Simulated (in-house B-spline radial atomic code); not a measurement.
# Binding energies in Es V (Es4+)

NIST's tabulated ground configuration is [Rn] 5f9; each binding energy is the energy of the ion with one electron taken from that subshell, relaxed, less that of the parent. Computed with a radial B-spline atomic code at the basis-set limit: Dirac-Hartree-Fock, average of configuration, Fermi nucleus of rms radius 5.85048 fm. Energies include first-order Breit, QED and recoil terms.

```json
{"subshell": "1s", "X-ray name": "K", "binding energy (eV)": "138448", "-ε (eV)": "139516.5", "relaxation (eV)": "112.0"}
{"subshell": "2s", "X-ray name": "L1", "binding energy (eV)": "26848.7", "-ε (eV)": "27054.2", "relaxation (eV)": "67.0"}
{"subshell": "2p1/2", "X-ray name": "L2", "binding energy (eV)": "25920.9", "-ε (eV)": "26134.3", "relaxation (eV)": "73.4"}
{"subshell": "2p3/2", "X-ray name": "L3", "binding energy (eV)": "20439.5", "-ε (eV)": "20579.8", "relaxation (eV)": "65.7"}
{"subshell": "3s", "X-ray name": "M1", "binding energy (eV)": "7045.9", "-ε (eV)": "7114.4", "relaxation (eV)": "38.5"}
{"subshell": "3p1/2", "X-ray name": "M2", "binding energy (eV)": "6623.9", "-ε (eV)": "6693.8", "relaxation (eV)": "40.3"}
{"subshell": "3p3/2", "X-ray name": "M3", "binding energy (eV)": "5326.6", "-ε (eV)": "5377.7", "relaxation (eV)": "36.0"}
{"subshell": "3d3/2", "X-ray name": "M4", "binding energy (eV)": "4676.3", "-ε (eV)": "4727.2", "relaxation (eV)": "40.0"}
{"subshell": "3d5/2", "X-ray name": "M5", "binding energy (eV)": "4427.9", "-ε (eV)": "4474.2", "relaxation (eV)": "38.7"}
{"subshell": "4s", "X-ray name": "N1", "binding energy (eV)": "1945.8", "-ε (eV)": "1972.0", "relaxation (eV)": "18.5"}
{"subshell": "4p3/2", "X-ray name": "N3", "binding energy (eV)": "1397.1", "-ε (eV)": "1416.9", "relaxation (eV)": "16.6"}
{"subshell": "4d3/2", "X-ray name": "N4", "binding energy (eV)": "1090.2", "-ε (eV)": "1109.1", "relaxation (eV)": "17.0"}
{"subshell": "4d5/2", "X-ray name": "N5", "binding energy (eV)": "1027.1", "-ε (eV)": "1044.5", "relaxation (eV)": "16.4"}
{"subshell": "5s", "X-ray name": "O1", "binding energy (eV)": "495.5", "-ε (eV)": "505.0", "relaxation (eV)": "7.6"}
{"subshell": "5p1/2", "X-ray name": "O2", "binding energy (eV)": "413.7", "-ε (eV)": "422.7", "relaxation (eV)": "7.3"}
{"subshell": "5p3/2", "X-ray name": "O3", "binding energy (eV)": "324.4", "-ε (eV)": "331.0", "relaxation (eV)": "6.0"}
{"subshell": "5d3/2", "X-ray name": "O4", "binding energy (eV)": "202.2", "-ε (eV)": "207.7", "relaxation (eV)": "5.2"}
{"subshell": "5d5/2", "X-ray name": "O5", "binding energy (eV)": "188.7", "-ε (eV)": "193.6", "relaxation (eV)": "4.9"}
{"subshell": "6s", "X-ray name": "P1", "binding energy (eV)": "112.6", "-ε (eV)": "114.3", "relaxation (eV)": "1.3"}
{"subshell": "6p1/2", "X-ray name": "P2", "binding energy (eV)": "84.9", "-ε (eV)": "86.35", "relaxation (eV)": "1.16"}
{"subshell": "6p3/2", "X-ray name": "P3", "binding energy (eV)": "68.29", "-ε (eV)": "69.10", "relaxation (eV)": "0.73"}
{"subshell": "5f", "X-ray name": "-", "binding energy (eV)": "55.8", "-ε (eV)": "58.42", "relaxation (eV)": "2.79"}
```

Relaxation = -ε minus the binding energy without Breit, QED and recoil terms.

Emission lines follow as differences of binding energies, with λ = 12398.42 eV·Å / E:

| line | holes | energy (eV) | wavelength (Å) |
| --- | --- | --- | --- |
| K-L3 | 1s → 2p3/2 | 118008.9 | 0.10506 |
| K-L2 | 1s → 2p1/2 | 112527.5 | 0.11018 |
| K-M3 | 1s → 3p3/2 | 133121.8 | 0.093136 |
| L3-M5 | 2p3/2 → 3d5/2 | 16011.6 | 0.77434 |
| L2-M4 | 2p1/2 → 3d3/2 | 21244.6 | 0.5836 |
| L1-M3 | 2s → 3p3/2 | 21522.1 | 0.57608 |
| L3-M1 | 2p3/2 → 3s | 13393.6 | 0.9257 |
| L2-N4 | 2p1/2 → 4d3/2 | 24830.7 | 0.49932 |

**Question.** What screening constant σ does Moseley's law, E = (3/4)·13.6057 eV·(Z - σ)², need for K-L3?

**Answer.** σ = -8.54.

Moseley's non-relativistic formula needs a falling, then negative, screening constant for heavy elements, because relativity binds the 1s electron more strongly than the formula allows.

**Question.** What does it cost to remove both a 2p1/2 and a 3p3/2 electron?

**Answer.** 31392 eV, which is 144.6 eV more than the two single binding energies together.

**Question.** What does it cost to remove both a 4s and a 5d5/2 electron?

**Answer.** 2159.3 eV, which is 24.77 eV more than the two single binding energies together.

Cost: 38 timed runs behind this needed 1.2 to 2 s of wall time each (median 1.7 s), on one thread (processor not recorded).
